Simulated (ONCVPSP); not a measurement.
## PBEsol ONCV dataset for thulium (Tm), fully relativistic all-electron reference.

```
Element                 : Tm
Generator               : ONCVPSP 4.0.1
Type                    : optimised norm-conserving Vanderbilt (ONCV)
Functional              : PBEsol
Relativity              : fully relativistic
Frozen core             : [Kr] 4d10
Valence charge          : 23
Reference configuration : 4f13 5s2 5p6 6s2
Partial waves           : 5s+6s: rc 2.40 bohr, ncon 4, nbas 8, qcut 6.5 1/bohr, 2 projectors; 5p: rc 1.70 bohr, ncon 4, nbas 7, qcut 8.9 1/bohr, 3 projectors, debl 2.5 Ha; d scattering state at 0.26 Ha: rc 2.20 bohr, ncon 4, nbas 8, qcut 4.6 1/bohr, 2 projectors, debl 1.1 Ha; 4f: rc 1.35 bohr, ncon 4, nbas 8, qcut 10.4 1/bohr, 3 projectors, debl 2.9 Ha
Local potential         : polynomial inside 1.15 bohr (lpopt 5, dvloc0 3 Ha)
Core correction         : none
```

Open shells are filled in proportion to 2j + 1.

In the d channel the program set the typed energies aside and used 0.050, 1.150 Ha (j = l + 1/2; the other j can differ).

All-electron outer shells of the reference configuration (PBEsol, scalar-relativistic, ld1.x):

```csv
shell,level (eV),outermost node (bohr),outermost maximum (bohr)
5s,-53.42,0.59,1.10
5p,-26.94,0.64,1.26
6s,-3.89,1.49,3.33
4f,-3.14,–,0.50
```

Problem. Estimate the cutoffs (Ha) at which the residual kinetic energy of the hardest occupied pseudo-wave falls to 1 and 0.1 mHa per electron.

Solution. 128 Ha and 190 Ha.

Problem. What does a ghost test show?

Solution. No bound ghost flagged; GHOST(+) flagged for s at 59.4 eV, p3/2 at 423.7 eV, p1/2 at 523.0 eV.

Problem. Which valence shell sets the plane-wave cutoff?

Solution. 4f: 128 Ha for 1 mHa per electron, against 24 Ha for 5p.

Tests left out (the all-electron energies of this program are off by 10 to 40 meV for near-neutral 4f atoms).

Time and hardware: the ONCVPSP run behind this took 11 s on one thread (processor not recorded).
